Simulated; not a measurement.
The numbers below are computed, except where a source is named.
All-electron atom: neutral actinium in [Rn] 6d1 7s2.

Code: a radial shooting solver on a logarithmic mesh with Libxc functionals. Model: scalar-relativistic Kohn-Sham, BLYP, spin-unpolarised, spherical densities, point nucleus.

Energy parts (eV):
| part | energy |
|---|---|
| total | -699471.04 |
| kinetic | 812808.81 |
| electron-nucleus | -1762335.35 |
| Hartree | 262190.88 |
| exchange-correlation | -12135.39 |

Orbitals (lengths in bohr, moments of r in powers of bohr; r(max) is where P^2 peaks; r(90%) holds 90 % of the orbital's charge):
| orbital | occ. | eigenvalue (eV) | r(90%) | r(max) |
|---|---|---|---|---|
| 1s | 2 | -107133.7 | 0.0264 | 0.008602 |
| 2s | 2 | -19777.45 | 0.0938 | 0.05075 |
| 2p | 6 | -16599.86 | 0.0909 | 0.04302 |
| 3s | 2 | -4931.406 | 0.228 | 0.1434 |
| 3p | 6 | -4042.038 | 0.238 | 0.1455 |
| 3d | 10 | -3233.087 | 0.223 | 0.1187 |
| 4s | 2 | -1224.834 | 0.483 | 0.3202 |
| 4p | 6 | -934.1098 | 0.524 | 0.3409 |
| 4d | 10 | -628.8528 | 0.559 | 0.3445 |
| 4f | 14 | -300.4124 | 0.590 | 0.3019 |
| 5s | 2 | -262.5152 | 1.01 | 0.6735 |
| 5p | 6 | -174.7975 | 1.15 | 0.7484 |
| 5d | 10 | -79.8096 | 1.40 | 0.8570 |
| 6s | 2 | -40.3940 | 2.27 | 1.460 |
| 6p | 6 | -19.8891 | 2.86 | 1.749 |
| 7s | 2 | -3.7844 | 6.36 | 3.731 |
| 6d | 1 | -2.0698 | 5.67 | 2.669 |

The highest occupied level is 6d at -2.070 eV. The density falls to 0.001 e/bohr^3 at r = 5.54 bohr. For comparison, the ionisation energy in NIST's Atomic Spectra Database is 5.380 eV (measured). In exact Kohn-Sham theory the highest level is minus the ionisation energy, but local and semilocal functionals leave it too shallow, through self-interaction and a potential that decays too fast; potentials with the right tail come closer. Summed over all electrons, <r^2> = 111.9 bohr^2, which gives a Langevin (diamagnetic) susceptibility term of -88.6 x 10^-6 cm^3/mol.

Beside tabulated values, note that spin-unpolarised runs miss the spin-polarisation part of the exchange energy of open shells, and scalar-relativistic runs lack spin-orbit coupling.

The run behind this took 0.14 s of wall time on one thread (processor not recorded).
